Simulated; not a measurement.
Gas-phase reaction in SMILES: C[SiH](Cl)N[SiH3] -> C[Si@H](Cl)[N][SiH3] + H atom (the H-N bond at the site shown breaks; other sites are not compared here)
Structures are relaxed separately at B3LYP-D3(BJ)/def2-TZVP, one conformer each, not searched for the lowest.

Property: bond dissociation energy (electronic energy difference), in eV. Correlated levels leave the core frozen unless marked. Open shells are spin-unrestricted. Spin-orbit coupling is left out. No relativistic terms. CBS marks a two-point X^-3 extrapolation of the correlation energy; Hartree-Fock from the larger set.

```
level                                        program  bond dissociation energy (eV)
------------------------------------  --------------  -----------------------------
r2SCAN-D4/def2-TZVPD                 unnamed + dftd4                            [?]
HSE06-D3(BJ)/def2-TZVPD              unnamed + dftd3                            [?]
CAM-B3LYP/def2-TZVPD                         unnamed                           4.93
wB97X-V/def2-TZVPD                           unnamed                           4.99
B2GP-PLYP-D3(BJ)/def2-TZVPD          unnamed + dftd3                           4.99
B2PLYP/def2-TZVPD                            unnamed                           4.93
CCSD(T)/CBS(cc-pV(T+d)Z,cc-pV(Q+d)Z)         unnamed                            [?]
```

Fill in the missing entries.


- r2SCAN-D4/def2-TZVPD, bond dissociation energy (eV): 4.78
- HSE06-D3(BJ)/def2-TZVPD, bond dissociation energy (eV): 4.87
- CCSD(T)/CBS(cc-pV(T+d)Z,cc-pV(Q+d)Z), bond dissociation energy (eV): 5.12
